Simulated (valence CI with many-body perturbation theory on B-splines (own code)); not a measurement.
## Forbidden lines of Rf⁺

Method: valence CI with perturbative core correlation (CI+MBPT): three valence electrons over a frozen Dirac-Fock core [Rn] 5f14, a basis of 9 s, 9 p, 10 d, 8 f, 5 g, 3 h, 1 i functions for each j, with the one-electron correlation potential Σ1, the two-electron term Σ2, the three-electron term Σ3, Breit, model QED; selected CI, second order for the rest, scaled by the run's own slope (own B-spline code, finite nucleus).

With an open or low-lying d shell, typical errors are a few hundred cm⁻¹, and configurations can be misplaced against each other by 1,000 to 3,000.

Lines 1 to 44 of 44 in falling wavelength, among levels below 64117 cm⁻¹, chosen from the decays that carry over 1 % of a level's rate. Wavelengths and rates use the calculated energies, so an error of 400 cm⁻¹ moves a line at 35000 Å by 14 % and its rate by three times that or more. Electric multipoles are in the length gauge, E1 and E2 with the static RPA response of the core. S is in atomic units (e²a₀⁴ for E2 and M2, e²a₀⁶ for E3), for M1 in squared Bohr magnetons. Weak lines are less certain than strong ones. Lines between different terms over intervals too small for the method are left out, as are lines whose strength nearly cancels.

Names give the largest LS component (configuration and term), which can be under half, so a name can repeat, a term be missing and a line seem to break the LS rules; names also repeat where a configuration has a term twice.

```
λ vac (Å)          Upper          Lower  Type   A (s⁻¹)  S (a.u.)
    49970  6d2 7s 4F_5/2  6d2 7s 4F_3/2    M1  3.05e-01  8.47e+00
    35000  6d2 7s 2F_5/2  6d2 7s 4P_5/2    M1  3.85e-01  3.68e+00
    28100  6d2 7s 4F_7/2  6d2 7s 4F_5/2    M1  1.73e+00  1.14e+01
    27810  6d2 7s 4F_9/2  6d2 7s 4F_7/2    M1  1.14e+00  9.12e+00
    18760  6d2 7s 4P_5/2  6d2 7s 4F_7/2    M1  5.70e-01  8.37e-01
    17190  6d2 7s 2D_5/2  6d2 7s 2F_5/2    M1  1.95e+00  2.20e+00
    15110  6d 7s2 2D_5/2  6d 7s2 2D_3/2    M1  3.11e+00  2.39e+00
    14190  6d2 7s 2G_7/2  6d2 7s 4F_9/2    M1  4.36e-01  3.69e-01
    14030  6d2 7s 4F_3/2  6d 7s2 2D_5/2    M1  1.20e-01  4.90e-02
    11710    6d3 2H_11/2     6d3 4F_9/2    M1  1.08e+00  7.72e-01
    11250  6d2 7s 4P_5/2  6d2 7s 4F_5/2    M1  1.69e-01  5.35e-02
    10980  6d2 7s 2G_9/2  6d2 7s 4F_9/2    M1  1.98e+00  9.74e-01
    10950  6d2 7s 4F_5/2  6d 7s2 2D_5/2    M1  5.11e-02  1.49e-02
     9182  6d2 7s 4P_5/2  6d2 7s 4F_3/2    M1  2.17e+00  3.74e-01
     8513  6d2 7s 2F_5/2  6d2 7s 4F_5/2    M1  1.09e+00  1.50e-01
     7882  6d2 7s 4F_7/2  6d 7s2 2D_5/2    M1  6.98e-01  1.01e-01
     7873  6d2 7s 2G_9/2  6d2 7s 4F_7/2    M1  3.28e+00  5.94e-01
     7274  6d2 7s 4F_3/2  6d 7s2 2D_3/2    M1  8.15e-02  4.65e-03
     7274  6d2 7s 4F_3/2  6d 7s2 2D_3/2    E2  3.83e-02  2.78e+00
     7274  6d2 7s 2F_5/2  6d2 7s 4F_3/2    M1  2.70e+00  2.31e-01
     7139  6d2 7s 2D_5/2  6d2 7s 4F_7/2    M1  1.73e+00  1.40e-01
     6350  6d2 7s 4F_5/2  6d 7s2 2D_3/2    E2  2.00e-01  1.11e+01
     6350  6d2 7s 4F_5/2  6d 7s2 2D_3/2    M1  2.99e-02  1.70e-03
     6150  6d2 7s 2G_9/2  6d2 7s 4F_5/2    E2  2.06e-01  1.62e+01
     6141  6d2 7s 4F_9/2  6d 7s2 2D_5/2    E2  3.50e-02  2.73e+00
     5550  6d2 7s 4P_5/2  6d 7s2 2D_5/2    E2  2.72e-01  7.67e+00
     4816    6d3 2H_11/2  6d2 7s 2F_7/2    E2  2.94e+00  8.16e+01
     4790  6d2 7s 2F_5/2  6d 7s2 2D_5/2    E2  1.97e+00  2.67e+01
     4790  6d2 7s 2F_5/2  6d 7s2 2D_5/2    M1  1.16e+00  2.84e-02
     4286  6d2 7s 2G_7/2  6d 7s2 2D_5/2    E2  2.83e+00  2.93e+01
     4236    6d3 2H_11/2  6d2 7s 2G_9/2    E2  1.27e+01  1.85e+02
     4172     6d3 2H_9/2  6d2 7s 2F_5/2    E2  1.33e+01  1.50e+02
     4059  6d2 7s 4P_5/2  6d 7s2 2D_3/2    E2  1.00e+01  5.92e+01
     4059  6d2 7s 4P_5/2  6d 7s2 2D_3/2    M1  1.42e+00  2.10e-02
     3939  6d2 7s 2G_9/2  6d 7s2 2D_5/2    E2  6.16e+00  5.22e+01
     3897    6d3 2H_11/2  6d2 7s 2G_7/2    E2  1.13e+01  1.09e+02
     3746  6d2 7s 2D_5/2  6d 7s2 2D_5/2    E2  1.70e+01  6.71e+01
     3637  6d2 7s 2F_5/2  6d 7s2 2D_3/2    E2  2.99e+01  1.02e+02
     3542  6d2 7s 2F_7/2  6d 7s2 2D_5/2    E2  4.60e+01  1.83e+02
     3501     6d3 2H_9/2  6d2 7s 4F_9/2    E2  1.18e+01  5.53e+01
     3339  6d2 7s 2G_7/2  6d 7s2 2D_3/2    E2  3.10e+01  9.19e+01
     3110     6d3 2H_9/2  6d2 7s 4F_7/2    E2  1.41e+01  3.65e+01
     3057    6d3 2H_11/2  6d2 7s 4F_9/2    E2  9.15e+00  2.62e+01
     2754    6d3 2H_11/2  6d2 7s 4F_7/2    E2  4.19e+00  7.12e+00
```

The run behind this needed 3.7 min (wall time) on one thread of Intel Xeon at 2.3 GHz. The host was shared with other jobs, which can slow a run.
